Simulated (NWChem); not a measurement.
System: BH₅S; SMILES of its parts B.S

```xyz
7

B      0.0095    -1.4340     0.0000
H      0.6165    -1.6560     1.0165
H      0.6165    -1.6560    -1.0165
H     -1.1625    -1.6971     0.0000
S      0.0887     0.6370     0.0000
H     -0.7689     0.9938     0.9811
H     -0.7689     0.9938    -0.9811
```
Atoms are numbered in this order, from 1.

Computed with NWChem. Geometry: optimised at B3LYP/6-31G* (spherical d).

Problem. Predict the results for HCTH/407/def2-SVP. Quantities: highest occupied level (eV); orbital gap (eV); dipole (D).

Solution. 
```
Quantity                     Value
---------------------------  -----
highest occupied level (eV)  -7.09
orbital gap (eV)              5.94
dipole (D)                    4.10
```
